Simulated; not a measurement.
Saddle point of C$_{2}$H$_{4}$BrF, closed shell (C₂H₄BrF (FCCBr) → C₂H₃F (C=CF) + HBr; bonds formed: Br1–H8; bonds broken: Br1–C2, C5–H8), PBE0-D4/def2-TZVP structure:

```xyz
8
angstrom
Br 0.1428 -2.3244 -0.6189
C -0.4486 0.3037 -0.5620
H 0.0235 0.4343 -1.5270
H -1.4851 0.0002 -0.5287
C 0.2391 0.5300 0.6196
F 1.4646 1.0820 0.5560
H -0.2745 0.7153 1.5590
H 0.3384 -0.7411 0.5019
```

Energies are electronic, without zero-point energy. Barriers and step energies count from the start structure reached by relaxing down the imaginary mode; all methods use the PBE0-D4 structures, on which another method's saddle can fall below an end. Computed with an electronic-structure code (basis: def2-TZVPP, with def2-QZVPP for the basis limit); correlated methods freeze the cores. Filled d shells of the heavier atoms are correlated. The def2 sets are not built for correlating such inner shells, so the correlated values are less sure here. B3LYP uses VWN-RPA correlation. Extrapolation: Hartree–Fock as exp(−7.88 √X), correlation as X^−2.97.

```csv
method,barrier (kJ/mol),step energy (kJ/mol)
SPW92,225.0,84.0
PBE-D4,228.6,68.7
BLYP-D4,222.9,53.2
r2SCAN-D4,242.6,72.5
B97M-V,254.5,67.8
PBE0-D4,257.9,80.7
B3LYP-D4,247.5,64.2
r2SCAN0-D4,264.1,81.5
BHLYP-D4,276.3,76.7
CAM-B3LYP-D4,267.4,70.8
wB97X-V,?,83.3
wB97M-V,271.0,74.0
B2PLYP,263.9,67.8
PBE-QIDH,283.2,87.7
RPA on PBE,?,74.6
HF,296.6,69.8
MP2,?,79.6
CCSD,294.3,74.3
CCSD(T),283.0,72.3
```

**Question.** Fill in the withheld barriers. (Judge from chemistry; the value comes from the calculation.)

**Answer.** Computed: RPA on PBE 275.8; wB97X-V 282.1; MP2 295.4 kJ/mol. Each is the energy of the saddle less that of the start structure, by the same method.

For comparison, the barrier by CCSD(T) at an estimated basis limit (MP2 extrapolated from triple and quadruple zeta, plus CCSD(T) − MP2 in triple zeta) is 277.0 kJ/mol.

The T1 diagnostic stays at or below 0.023.

For scale, one of the runs: CCSD(T)/def2-TZVPP, 197 basis functions, launched by `dft run in.yaml --threads 4 --pin off --events-out ev --progress --plain --max-ram 9574MiB`. Time: 94 s of wall clock on 4 CPU threads of an Arm Neoverse V1; the host was shared. Peak host memory: 2.6 GiB.
